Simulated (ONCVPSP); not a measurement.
PBE ONCV dataset for technetium (Tc), scalar-relativistic all-electron reference.

The input file (ONCVPSP 4.0.1):

```
# ATOM AND REFERENCE CONFIGURATION
# atsym  z   nc   nv     iexc    psfile
  Tc 43.00    6    3        4      upf
#
#   n    l    f
    1    0    2.00
    2    0    2.00
    2    1    6.00
    3    0    2.00
    3    1    6.00
    3    2   10.00
    4    0    2.00
    4    1    6.00
    4    2    4.00
#
# PSEUDOPOTENTIAL AND OPTIMIZATION
# lmax
    2
#
#   l,   rc,      ep,       ncon, nbas, qcut
    0    1.65    0.00    4    8    6.90
    1    1.55    0.00    4    7    7.50
    2    1.35    0.00    4    8    7.00
#
# LOCAL POTENTIAL
# lloc, lpopt,  rc(5),   dvloc0
    2    5    1.35    0.00
#
# VANDERBILT-KLEINMAN-BYLANDER PROJECTORs
# l, nproj, debl
    0    2    1.40
    1    2    1.60
    2    0    0.50
#
# MODEL CORE CHARGE
# icmod, fcfact, rcfact
    3    4.00    1.30
#
# LOG DERIVATIVE ANALYSIS
# epsh1, epsh2, depsh
   -5.00    5.00    0.04
#
# OUTPUT GRID
# rlmax, drl
    6.00    0.01
#
# TEST CONFIGURATIONS
# ncnf
    4
# nvcnf
#   n    l    f
    4
    4    0    2.00
    4    1    6.00
    4    2    5.00
    5    0    2.00
#
    4
    4    0    2.00
    4    1    6.00
    4    2    5.00
    5    0    1.00
#
    3
    4    0    2.00
    4    1    6.00
    4    2    5.00
#
    4
    4    0    2.00
    4    1    6.00
    4    2    5.50
    5    0    1.50
#
```

Command:

```bash
oncvpsp.x < Tc.dat > Tc.out
```

Resulting log (shortened: citation, most of the input echo, consistency checks and plot data are left out):

```
ONCVPSP  (Optimized Norm-Conservinng Vanderbilt PSeudopotential)
scalar-relativistic version 4.0.1

#   n    l    f        energy (Ha)
    1    0    2.00    -7.6805352E+02
    2    0    2.00    -1.1055727E+02
    2    1    6.00    -9.9065475E+01
    3    0    2.00    -2.0194945E+01
    3    1    6.00    -1.6422379E+01
    3    2   10.00    -1.0318771E+01
    4    0    2.00    -3.8098353E+00
    4    1    6.00    -2.7701243E+00
    4    2    4.00    -1.2918807E+00

Reference configufation results
  iterations    24
  all-electron total energy (Ha)   -4.28369190D+03

Begin loop to  construct optimized pseudo wave functions
and semi-local pseudopoentials for all angular momenta

WARNING wellstate: moderately localized bound state found for n= 5 l=  0
WARNING scattering state with energy  0.05000000
WARNING will be used for the first projector

   Wellstate for l =  0  n =  7
     eigenvalue =   0.0500
     asymptotic potential =   0.5500
     half-point radius =  6.7290

Calculating optimized projector #   1

 for l=   0

    Fraction of norm inside rc  0.940153
    Optimizing pswf for qcut=   6.89 a_B^-1,  ecut=  23.75 Ha
    Residual kinetic energy error=  2.09D-05 Ha

    Energy error per electron        Cutoff
         Ha          eV             Ha
         0.01000     0.27211       13.83
         0.00100     0.02721       18.16
         0.00010     0.00272       21.61
         0.00001     0.00027       37.01

Calculating optimized projector #   2

 for l=   0

    Fraction of norm inside rc  0.032150
    Optimizing pswf for qcut=   6.89 a_B^-1,  ecut=  23.75 Ha
    Residual kinetic energy error=  2.04D-05 Ha

    Energy error per electron        Cutoff
         Ha          eV             Ha
         0.01000     0.27211        9.02
         0.00100     0.02721       16.57
         0.00010     0.00272       21.03
         0.00001     0.00027       30.34

WARNING wellstate: negative energy specified for n= 5 l=  1
WARNING scattering state with energy  0.25000000
WARNING will be used for the first projector

   Wellstate for l =  1  n =  6
     eigenvalue =   0.2500
     asymptotic potential =   0.7500
     half-point radius =  3.0475

Calculating optimized projector #   1

 for l=   1

    Fraction of norm inside rc  0.839832
    Optimizing pswf for qcut=   7.50 a_B^-1,  ecut=  28.09 Ha
    Residual kinetic energy error=  3.63D-05 Ha

    Energy error per electron        Cutoff
         Ha          eV             Ha
         0.01000     0.27211        9.93
         0.00100     0.02721       19.07
         0.00010     0.00272       25.55
         0.00001     0.00027       54.18

Calculating optimized projector #   2

 for l=   1

    Fraction of norm inside rc  0.033788
    Optimizing pswf for qcut=   7.50 a_B^-1,  ecut=  28.09 Ha
    Residual kinetic energy error=  3.56D-05 Ha

    Energy error per electron        Cutoff
         Ha          eV             Ha
         0.01000     0.27211        8.57
         0.00100     0.02721       12.09
         0.00010     0.00272       25.01
         0.00001     0.00027       43.08

Calculating optimized projector #   1

 for l=   2

    Fraction of norm inside rc  0.444649
    Optimizing pswf for qcut=   6.99 a_B^-1,  ecut=  24.45 Ha
    Residual kinetic energy error=  5.66D-04 Ha

    Energy error per electron        Cutoff
         Ha          eV             Ha
         0.01000     0.27211       17.62
         0.00100     0.02721       23.08
         0.00010     0.00272       47.90
         0.00001     0.00027      122.00

Construct Vanderbilt / Kleinmman-Bylander projectors

B matrix Hermiticity error, ll=   0
   1   2    2.7713E-04

  Orthonormal projector coefficients  8.3144E+00  1.7614E+00

B matrix Hermiticity error, ll=   1
   1   2   -2.4773E-04

  Orthonormal projector coefficients  5.6450E+00  1.4827E+00

Model core correction analysis
  based on d2Exc/dn_idn_j

d2excae - all-electron derivatives

   -3.528808D-02   -3.172153D-02   -2.113660D-02
   -3.172171D-02   -3.010015D-02   -2.274782D-02
   -2.113666D-02   -2.274775D-02   -2.416929D-02

d2excps - pseudofunction derivatives with no core correction

   -4.329056D-02   -3.495922D-02   -2.220710D-02
   -3.496054D-02   -3.275567D-02   -2.414421D-02
   -2.220735D-02   -2.414420D-02   -2.500192D-02

rms 2nd derivative error    3.315783E-03

rmatch, rhocmatch    0.7224   13.4239

Teter function model core charge with specified parameters

d2excps - pseudofunction derivatives with core correction

   -3.279332D-02   -3.016343D-02   -2.074411D-02
   -3.016346D-02   -2.976238D-02   -2.316472D-02
   -2.074407D-02   -2.316465D-02   -2.472947D-02

rms 2nd derivative error    1.162532E-03

Pseudoatom total energy  -79.141606

Diagnostic tests using Vanderbilt-Kleinman-Bylander pseudopotentials
  1 or more projectors used as specified by nproj input data

   l    rcore       rmatch      e in        delta e   norm test  slope test

   0   1.6591869   1.7095634  -3.8098353   0.0000019   1.0001443   1.0001381
   0   1.6591869   1.7095634   0.0500000   0.0000414   1.0002574   1.0002574

   1   1.5535224   1.6006907  -2.7701243  -0.0000048   1.0001137   1.0001299
   1   1.5535224   1.6006907   0.2500000   0.0000501   1.0003784   1.0003784

   2   1.3538294   1.3949346  -1.2918807   0.0000050   1.0000047   1.0000026

 Testing for bound ghosts
   n   l    E NL Schr. Eq   E Basis Diag.   E Cutoff

   1   0       -3.809833       -3.809822     96.02

   2   1       -2.770129       -2.770055     92.52

 Testing for highly-localized positive-energy ghosts
       l    <radius>/rc     E Basis Diag.   E Cutoff

Test configuration 0

   n   l     f        eae           eps        diff
   1   0  2.0000 -768.05351894
   2   0  2.0000 -110.55727336
   2   1  6.0000  -99.06547522
   3   0  2.0000  -20.19494501
   3   1  6.0000  -16.42237941
   3   2 10.0000  -10.31877144
   4   0  2.0000   -3.80983525   -3.80983339    1.86D-06
   4   1  6.0000   -2.77012434   -2.77012916   -4.82D-06
   4   2  4.0000   -1.29188068   -1.29187563    5.05D-06

    Total energies and differences
      AE_ref= -4.28369190D+03  AE_tst= -4.28369190D+03  dif=  0.00D+00
      PS_ref= -7.91416060D+01  PS_tst= -7.91416060D+01  dif=  1.56D-13
      PSP excitation error= -1.56D-13

Test configuration 1

   n   l     f        eae           eps        diff
   1   0  2.0000 -766.91233092
   2   0  2.0000 -109.41704346
   2   1  6.0000  -97.92516606
   3   0  2.0000  -19.05958363
   3   1  6.0000  -15.28708537
   3   2 10.0000   -9.18309683
   4   0  2.0000   -2.69664682   -2.69546977    1.18D-03
   4   1  6.0000   -1.66631993   -1.66603711    2.83D-04
   4   2  5.0000   -0.24482824   -0.24501491   -1.87D-04
   5   0  2.0000   -0.18533585   -0.18526259    7.33D-05

    Total energies and differences
      AE_ref= -4.28369190D+03  AE_tst= -4.28559224D+03  dif= -1.90D+00
      PS_ref= -7.91416060D+01  PS_tst= -8.10421238D+01  dif= -1.90D+00
      PSP excitation error=  1.82D-04

Test configuration 2

   n   l     f        eae           eps        diff
   1   0  2.0000 -767.19161285
   2   0  2.0000 -109.69318972
   2   1  6.0000  -98.20150579
   3   0  2.0000  -19.33634392
   3   1  6.0000  -15.56382946
   3   2 10.0000   -9.45961730
   4   0  2.0000   -2.97466468   -2.97411041    5.54D-04
   4   1  6.0000   -1.94488147   -1.94482314    5.83D-05
   4   2  5.0000   -0.51802035   -0.51815106   -1.31D-04
   5   0  1.0000   -0.41872512   -0.41866917    5.60D-05

    Total energies and differences
      AE_ref= -4.28369190D+03  AE_tst= -4.28529260D+03  dif= -1.60D+00
      PS_ref= -7.91416060D+01  PS_tst= -8.07425064D+01  dif= -1.60D+00
      PSP excitation error=  2.01D-04

Test configuration 3

   n   l     f        eae           eps        diff
   1   0  2.0000 -767.51429117
   2   0  2.0000 -110.01148598
   2   1  6.0000  -98.52007374
   3   0  2.0000  -19.65507038
   3   1  6.0000  -15.88252776
   3   2 10.0000   -9.77804144
   4   0  2.0000   -3.29325710   -3.29371655   -4.59D-04
   4   1  6.0000   -2.26334951   -2.26368866   -3.39D-04
   4   2  5.0000   -0.82690781   -0.82701160   -1.04D-04

    Total energies and differences
      AE_ref= -4.28369190D+03  AE_tst= -4.28474682D+03  dif= -1.05D+00
      PS_ref= -7.91416060D+01  PS_tst= -8.01966455D+01  dif= -1.06D+00
      PSP excitation error=  1.26D-04

Test configuration 4

   n   l     f        eae           eps        diff
   1   0  2.0000 -766.85186922
   2   0  2.0000 -109.35239218
   2   1  6.0000  -97.86079638
   3   0  2.0000  -18.99619858
   3   1  6.0000  -15.22368803
   3   2 10.0000   -9.11935363
   4   0  2.0000   -2.63827758   -2.63773630    5.41D-04
   4   1  6.0000   -1.61091255   -1.61085175    6.08D-05
   4   2  5.5000   -0.20289554   -0.20299285   -9.73D-05
   5   0  1.5000   -0.16888898   -0.16883898    5.00D-05

    Total energies and differences
      AE_ref= -4.28369190D+03  AE_tst= -4.28561554D+03  dif= -1.92D+00
      PS_ref= -7.91416060D+01  PS_tst= -8.10654950D+01  dif= -1.92D+00
      PSP excitation error=  2.48D-04
```

The run took about 3.7 s on one core of a shared server CPU.
